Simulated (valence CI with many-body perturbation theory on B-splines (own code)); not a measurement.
# Valence orbitals of Rf XXXIV

Computed by configuration interaction combined with many-body perturbation theory (CI+MBPT): three valence electrons over a frozen Dirac-Fock core [Xe] 4f14, a basis of 9 s, 9 p, 10 d, 8 f, 5 g, 3 h, 1 i functions for each j, with the one-electron correlation potential Σ1, the two-electron term Σ2, the three-electron term Σ3, Breit, model QED; selected CI, second order for the rest (own B-spline code, finite nucleus).

No measured spectrum was set against this ion. As an estimate, large intervals hold to a few tenths of a per cent, small ones and those within an open d or f shell to about a per cent. Only levels of the ground parity were solved; by the run's estimate the other parity begins above the list, which can be wrong where configurations are misplaced.

These are the spectroscopic orbitals of the CI (the correlating ones are not listed), shaped by the core and the other valence electrons. h is the expectation value of the core's Dirac-Fock operator, without the valence repulsion; Σ1 is computed up to l = 3 at one energy for each symmetry, that of its lowest orbital but kept below the first core excitation, so for empty shells it is not the orbital's own correlation shift; Breit and QED include the response of the core.

```tsv
Orbital	h (hartree)	Σ1 (cm⁻¹)	Breit (cm⁻¹)	QED (cm⁻¹)	⟨r⟩ (bohr)
6s1/2	-32.905	-16099	5962	4709	0.8532
7s1/2	-21.746	-6426	3170	2514	1.287
8s1/2	-15.485	-3395	1860	1502	1.808
6p1/2	-31.218	-15689	9018	703	0.8763
7p1/2	-20.819	-6596	4914	388	1.320
8p1/2	-14.918	-3548	2882	236	1.852
6p3/2	-28.744	-11056	3911	834	0.9566
7p3/2	-19.471	-5076	2213	475	1.414
8p3/2	-14.097	-2845	1603	293	1.963
5d3/2	-42.33	-20970	7183	-840	0.5888
6d3/2	-26.116	-10266	3305	-287	0.9967
7d3/2	-17.982	-5162	1867	-156	1.480
5d5/2	-41.358	-19220	4242	-368	0.6049
6d5/2	-25.656	-10145	2060	-89.1	1.016
7d5/2	-17.723	-5134	1211	-45.3	1.503
5f5/2	-34.685	-36782	1494	-767	0.6362
6f5/2	-22.514	-10994	879	-316	1.079
5f7/2	-34.438	-31751	140	-575	0.6427
6f7/2	-22.385	-10491	217	-228	1.087
5g7/2	-28.182		-524	-395	0.6700
5g9/2	-28.152		-1060	-349	0.6720
```

Among the shells of the start configuration 5d3, Σ1 is largest in size for 5d3/2, where it is 0.23 % of h.

Lowest root of each symmetry, sizes in configuration state functions:

```json
{"J": "1/2", "Parity": "even", "Roots": "2", "Reference": "40", "Variational": "3252", "Second order": "9787", "Change by selected CI (cm⁻¹)": "-2013", "Change by second order (cm⁻¹)": "-2"}
{"J": "3/2", "Parity": "even", "Roots": "5", "Reference": "71", "Variational": "6334", "Second order": "15891", "Change by selected CI (cm⁻¹)": "-2285", "Change by second order (cm⁻¹)": "-2"}
{"J": "5/2", "Parity": "even", "Roots": "5", "Reference": "85", "Variational": "7731", "Second order": "21249", "Change by selected CI (cm⁻¹)": "-1491", "Change by second order (cm⁻¹)": "-1"}
{"J": "7/2", "Parity": "even", "Roots": "3", "Reference": "80", "Variational": "7372", "Second order": "24161", "Change by selected CI (cm⁻¹)": "-2004", "Change by second order (cm⁻¹)": "-3"}
{"J": "9/2", "Parity": "even", "Roots": "3", "Reference": "68", "Variational": "6620", "Second order": "23574", "Change by selected CI (cm⁻¹)": "-2082", "Change by second order (cm⁻¹)": "-3"}
{"J": "11/2", "Parity": "even", "Roots": "1", "Reference": "44", "Variational": "4561", "Second order": "21351", "Change by selected CI (cm⁻¹)": "-2152", "Change by second order (cm⁻¹)": "-4"}
```

Cost: the calculation behind this took 58 s (wall time) on one thread of Intel Xeon 6975P-C (Granite Rapids). The host was shared with other jobs.
